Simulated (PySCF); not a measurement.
# Structure from NMR data

Molecular formula: C5H4F4. Simulated spectra:

1H NMR (400 MHz, computed): δ 6.96 (ddt, J = 85.7, 11.9, 1.3 Hz, 1H), 5.97 (ddt, J = 15.5, 11.9, 9.1 Hz, 1H), 2.99 (m, 2H).

13C{1H} NMR (computed): δ 166.5 (ddd, J = 376.4, 354.1, 46.0 Hz), 160.8 (d, J = 333.1 Hz), 138.8 (ddd, J = 310.6, 54.0, 12.2 Hz), 113.8 (dd, J = 11.8, 4.2 Hz), 29.3 (ddt, J = 21.2, 7.4, 1.6 Hz).

[PySCF: PBE0/pcSseg-1 with gauge-including orbitals; J: B3LYP/pcJ-1 (spin–dipole term only in couplings to heteroatoms); structure optimised with GFN2-xTB; one averaged value for each set of equivalent atoms; non-relativistic; one computed conformer; no solvent]

δ = σ(ref) − σ, references computed at the same level: 1H, 13C against TMS.

Which candidate is it?
A. C=C(/C=C/F)C(F)(F)F
B. F/C=C/CC(F)=C(F)F
C. FC1=C(C(F)(F)F)CC1

## Answers

B. 

- The formula gives 2 degrees of unsaturation (no ring in the answer).
- 5 carbon signals for 5 carbons: no two carbons are equivalent.
- Carbon types of the structure: 2 × C, 2 × CH, 1 × CH2, which accounts for all hydrogens.
- δC 166.5, 138.8: fully substituted alkene carbon.
- δC 160.8, 113.8: alkene CH; an sp2 carbon of a C=C bond.
- δC 29.3: allylic sp3 CH2; a saturated carbon with 2 carbon neighbours and no heteroatom attached.
- δH 6.96, 5.97: hydrogen on an alkene CH; olefinic region.
- δH 2.99: hydrogen on an allylic sp3 CH2; allylic position.
- The protons at 6.96 and 5.97 share a coupling of 11.9 Hz (vicinal, trans across C=C).

The others: C=C(/C=C/F)C(F)(F)F would give 4 signals for carbon-bound and other non-exchanging H, not 3; FC1=C(C(F)(F)F)CC1 would give 2 signals for carbon-bound and other non-exchanging H, not 3.

C–F couplings over four or more bonds (about 3 Hz to the para carbon of a fluoroarene) are left out. Common functionals overestimate the size of one-bond C–F couplings by tens of Hz; these are unscaled. Multiplet labels drop couplings under 1 Hz and merge nearly equal ones. Unscaled 3J(H,H) at this level run about 10 % above measured values. Shifts are as computed. Against solution values, carbons near 30 ppm lie about +3 ppm off and those near 130 ppm about +5 ppm. Of 1211 compounds with measured shifts, 218 miss one by over three times the rms of a fit or turn the order of signals round; such compounds aren't used in these exercises. Couplings across =CH–CH2 type bonds come from one rotamer and its mirror image, and can be 1–2 Hz further off.

Wall time of the runs with 13 atoms in the input: PBE0/pcSseg-1 NMR shielding (3 runs), 24 to 33 s each on one thread (processor not recorded); B3LYP/pcJ-1 indirect spin-spin coupling, 4 min on one thread of Intel Xeon at 2.5 GHz. This isn't a like-for-like benchmark. Some hosts were shared, so the times are rough.
